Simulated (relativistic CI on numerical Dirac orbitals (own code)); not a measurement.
## Inner-shell lines of As IV

Computed by Dirac-Coulomb-Breit CI, KLI orbitals optimised for each configuration, a model potential for QED, unscaled Slater integrals (own radial code, finite nucleus).

Configuration list (outside the closed core 1s2 2s2 3s2 3p6 3d10): 2p6 4s2, 2p5 4s2 4d, 2p5 4s2 5s, 2p5 4s2 5d, 2p5 4s 4p 5d, 2p6 4s 4p, 2p5 4s 4p 5s. Levels of other configurations are missing.

The table holds the strongest lines. The upper levels have an inner-shell vacancy. Auger decay, open to those above the ionisation limit, is not computed, and radiative decays to configurations outside the model are missing too. Absolute energies can be off by a few tenths of a per cent, and with unscaled integrals term splittings come out 10 to 25 % too wide, so close lines can change order. LS names give the leading component, which can be well under half, for lower levels too. Brackets number the levels in order of energy.

```tsv
λ (Å)	Upper	Lower	A (s⁻¹)	gA (s⁻¹)
9.20871	2p5 4s2 4d 1P°_1 [13]	2p6 4s2 1S_0 [1]	1.61e+12	4.84e+12
9.13724	2p5 4s2 5d 1P°_1 [32]	2p6 4s2 1S_0 [1]	7.04e+11	2.11e+12
9.13093	2p5 4s 4p 5d 3D_2 [67]	2p6 4s 4p 3P°_1 [3]	1.99e+11	9.96e+11
9.13006	2p5 4s 4p 5d 3D_3 [84]	2p6 4s 4p 3P°_2 [4]	2.64e+11	1.85e+12
9.12939	2p5 4s 4p 5d 5P_2 [87]	2p6 4s 4p 3P°_2 [4]	1.47e+11	7.37e+11
9.12918	2p5 4s 4p 5d 3D_2 [79]	2p6 4s 4p 3P°_1 [3]	1.90e+11	9.48e+11
9.12874	2p5 4s 4p 5d 3S_1 [91]	2p6 4s 4p 3P°_2 [4]	2.44e+11	7.31e+11
9.12856	2p5 4s 4p 5d 3D_1 [82]	2p6 4s 4p 3P°_1 [3]	2.76e+11	8.27e+11
9.12848	2p5 4s 4p 5d 3D_2 [93]	2p6 4s 4p 3P°_2 [4]	3.81e+11	1.90e+12
9.12837	2p5 4s 4p 5d 3D_3 [94]	2p6 4s 4p 3P°_2 [4]	1.94e+11	1.36e+12
9.12612	2p5 4s 4p 5d 1P_1 [117]	2p6 4s 4p 1P°_1 [5]	3.74e+11	1.12e+12
9.12534	2p5 4s 4p 5d 3D_3 [102]	2p6 4s 4p 3P°_2 [4]	1.34e+11	9.40e+11
9.12486	2p5 4s 4p 5d 1D_2 [124]	2p6 4s 4p 1P°_1 [5]	4.86e+11	2.43e+12
8.9706	2p5 4s2 4d 3D°_1 [133]	2p6 4s2 1S_0 [1]	8.69e+11	2.61e+12
8.90204	2p5 4s2 5d 3D°_1 [144]	2p6 4s2 1S_0 [1]	3.65e+11	1.09e+12
8.89449	2p5 4s 4p 5d 3P_2 [176]	2p6 4s 4p 3P°_2 [4]	1.79e+11	8.94e+11
8.89383	2p5 4s 4p 5d 5P_1 [179]	2p6 4s 4p 3P°_2 [4]	2.63e+11	7.89e+11
8.89151	2p5 4s 4p 5d 3D_1 [193]	2p6 4s 4p 1P°_1 [5]	2.46e+11	7.38e+11
8.891	2p5 4s 4p 5d 3D_3 [184]	2p6 4s 4p 3P°_2 [4]	1.52e+11	1.06e+12
8.89025	2p5 4s 4p 5d 3F_2 [195]	2p6 4s 4p 1P°_1 [5]	2.46e+11	1.23e+12
```

Time and hardware: the run behind this took 0.51 s on one thread (processor not recorded).
